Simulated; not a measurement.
Reaction (formal exchange of groups at the Si–C bond): `BO[SiH](C)F` + `C=C/C(F)=C\F` → `BO[SiH](F)C=C` + `C/C(F)=C\F`

Gas-phase electronic energies from the program, PBE0-D4/def2-TZVP geometries. CCSD(T)/CBS adds triple-zeta CCSD(T) − MP2 to the extrapolated MP2 energy (def2 sets, frozen cores). Double bonds are as drawn, so ΔE can hold a change between cis and trans. One conformer a species, not always the lowest.

```csv
species,CCSD(T)/CBS(def2) energy (Eh)
`BO[SiH](C)F`,-530.66690
`C=C/C(F)=C\F`,-354.13633
`BO[SiH](F)C=C`,-568.68765
`C/C(F)=C\F`,-316.10793
```

Problem. Work out ΔE.

Solution. ΔE = (-568.68765) + (-316.10793) − (-530.66690) − (-354.13633) = 0.00765 Eh = +20.1 kJ/mol.

Largest T1 diagnostic among the species: 0.013.

In def2-TZVPP, CCSD(T) changes the Hartree–Fock value by +6.0 kJ/mol (the triples alone add +2.0 kJ/mol) and MP2 changes it by +7.9 kJ/mol.

Wall-clock times of runs on species here: CCSD(T)/def2-TZVPP single point (4 runs), 44 s to 4.6 min each. They ran on 2 to 4 threads of various Arm Neoverse and Intel Xeon processors (where recorded). Some shared hosts; development build.
